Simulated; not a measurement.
The numbers below are computed, except where a source is named.
Cn I, configuration [Rn] 5f14 6d10 7s2 (a chosen configuration; the ground configuration is not known).

Code: a radial shooting solver on a logarithmic mesh with Libxc functionals. Model: scalar-relativistic Kohn-Sham, r2SCAN, spin-polarised, spherical densities, finite nucleus; meta-GGA in the generalised Kohn-Sham scheme; Fermi nuclear charge, rms radius 6.07 fm (estimated from 0.836 A^(1/3) + 0.57 fm); hard spherical wall at 12 bohr.

Energy parts (hartree):
total: -46915.1857
kinetic: 62086.9283
electron-nucleus: -125042.0256
Hartree: 16722.0018
exchange-correlation: -682.0902

Orbitals (lengths in bohr, moments of r in powers of bohr; <r^-3> diverges for s and p1/2; r(90%) holds 90 % of the orbital's charge):
[
 {"orbital": "1s", "occ.": "2", "eigenvalue (hartree)": "-7068.276", "<r>": "0.009808", "r(90%)": "0.0187", "<r^-3>": "-", "<1/r>": "187.1"},
 {"orbital": "2s", "occ.": "2", "eigenvalue (hartree)": "-1440.363", "<r>": "0.04118", "r(90%)": "0.0652", "<r^-3>": "-", "<1/r>": "44.20"},
 {"orbital": "2p", "occ.": "6", "eigenvalue (hartree)": "-1082.117", "<r>": "0.04155", "r(90%)": "0.0685", "<r^-3>": "116200", "<1/r>": "31.38"},
 {"orbital": "3s", "occ.": "2", "eigenvalue (hartree)": "-386.5167", "<r>": "0.1075", "r(90%)": "0.159", "<r^-3>": "-", "<1/r>": "15.75"},
 {"orbital": "3p", "occ.": "6", "eigenvalue (hartree)": "-290.7513", "<r>": "0.1172", "r(90%)": "0.176", "<r^-3>": "30640", "<1/r>": "12.29"},
 {"orbital": "3d", "occ.": "10", "eigenvalue (hartree)": "-232.4280", "<r>": "0.1083", "r(90%)": "0.167", "<r^-3>": "2680", "<1/r>": "11.04"},
 {"orbital": "4s", "occ.": "2", "eigenvalue (hartree)": "-110.5204", "<r>": "0.2294", "r(90%)": "0.328", "<r^-3>": "-", "<1/r>": "6.872"},
 {"orbital": "4p", "occ.": "6", "eigenvalue (hartree)": "-79.48582", "<r>": "0.2574", "r(90%)": "0.371", "<r^-3>": "8909", "<1/r>": "5.591"},
 {"orbital": "4d", "occ.": "10", "eigenvalue (hartree)": "-57.20274", "<r>": "0.2661", "r(90%)": "0.391", "<r^-3>": "735.6", "<1/r>": "4.995"},
 {"orbital": "4f", "occ.": "14", "eigenvalue (hartree)": "-36.54296", "<r>": "0.2528", "r(90%)": "0.384", "<r^-3>": "172.1", "<1/r>": "4.628"},
 {"orbital": "5s", "occ.": "2", "eigenvalue (hartree)": "-28.51853", "<r>": "0.4546", "r(90%)": "0.639", "<r^-3>": "-", "<1/r>": "3.235"},
 {"orbital": "5p", "occ.": "6", "eigenvalue (hartree)": "-18.27747", "<r>": "0.5252", "r(90%)": "0.742", "<r^-3>": "2509", "<1/r>": "2.650"},
 {"orbital": "5d", "occ.": "10", "eigenvalue (hartree)": "-10.15763", "<r>": "0.5922", "r(90%)": "0.852", "<r^-3>": "184.0", "<1/r>": "2.267"},
 {"orbital": "6s", "occ.": "2", "eigenvalue (hartree)": "-5.05084", "<r>": "0.9309", "r(90%)": "1.31", "<r^-3>": "-", "<1/r>": "1.473"},
 {"orbital": "5f", "occ.": "14", "eigenvalue (hartree)": "-2.70565", "<r>": "0.7093", "r(90%)": "1.07", "<r^-3>": "31.41", "<1/r>": "1.829"},
 {"orbital": "6p", "occ.": "6", "eigenvalue (hartree)": "-2.30013", "<r>": "1.170", "r(90%)": "1.67", "<r^-3>": "494.2", "<1/r>": "1.125"},
 {"orbital": "7s", "occ.": "2", "eigenvalue (hartree)": "-0.35328", "<r>": "2.438", "r(90%)": "3.58", "<r^-3>": "-", "<1/r>": "0.5246"},
 {"orbital": "6d", "occ.": "10", "eigenvalue (hartree)": "-0.30894", "<r>": "1.744", "r(90%)": "2.67", "<r^-3>": "19.55", "<1/r>": "0.7476"},
 {"orbital": "7p", "occ.": "0", "eigenvalue (hartree)": "-0.01233", "<r>": "4.438", "r(90%)": "7.01", "<r^-3>": "22.83", "<1/r>": "0.2847"},
 {"orbital": "7d", "occ.": "0", "eigenvalue (hartree)": "0.09851", "<r>": "7.392", "r(90%)": "9.70", "<r^-3>": "0.3469", "<1/r>": "0.1509"},
 {"orbital": "6f", "occ.": "0", "eigenvalue (hartree)": "0.15666", "<r>": "7.969", "r(90%)": "10.0", "<r^-3>": "0.004237", "<1/r>": "0.1322"}
]

The highest occupied level is 6d at -8.407 eV. Summed over all electrons, <r^2> = 77.53 bohr^2, which gives a Langevin (diamagnetic) susceptibility term of -61.4 x 10^-6 cm^3/mol. The pressure on the wall is 0.0000144 GPa. The electron density at the nucleus is 4.052e+07 e/bohr^3 (large components only).

Cost: the run behind this needed 0.42 s of wall time on one thread (processor not recorded).
